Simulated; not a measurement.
Consider the ligand exchange at the Al–C bond: `[CH3][AlH][C](=N)O` + `NBO` → `[CH3][AlH][O]BN` + `N=CO`.

Gas-phase electronic energies from the program, PBE0-D4/def2-TZVP geometries. CBS: MP2 limit from def2 TZ/QZ plus the TZ coupled-cluster correction, frozen cores. This one scheme is used for every species. Functionals use def2-TZVPP. Each species was taken in one conformer, which may not be the lowest.

(1) Is it downhill or uphill in electronic energy at CCSD(T)/CBS, and by how much? (An estimate is asked.)

(2) What do these levels give: r2SCAN-D4, ωB97M-V, r2SCAN, SCS-MP2/def2-TZVPP, HF/def2-QZVPP, SCS-MP2/def2-QZVPP? (An estimate is asked.)

Largest T1 diagnostic among the species: 0.014.

Answers

(1) Computed: Downhill: ΔE = -34.8 kcal/mol.

(2) The program gave: r2SCAN-D4 -35.5, ωB97M-V -34.6, r2SCAN -35.6, SCS-MP2/def2-TZVPP -36.3, HF/def2-QZVPP -40.4, SCS-MP2/def2-QZVPP -36.2 kcal/mol.

From PBE to PBE0 (25 % exact exchange), in def2-TZVPP and without D4, ΔE moves by −1.4 kcal/mol. In def2-TZVPP, CCSD(T) changes the Hartree–Fock value by +5.0 kcal/mol (the triples alone add +0.9 kcal/mol) and MP2 changes it by +4.4 kcal/mol.

Wall times of runs on species here: CCSD(T)/def2-QZVPP single point (2 runs), 6.5 s to 9.2 min each. They ran on 2 threads of Arm Neoverse V2 (where recorded), plus one NVIDIA H100 GPU for one of the runs. Some shared hosts and GPUs; development build.
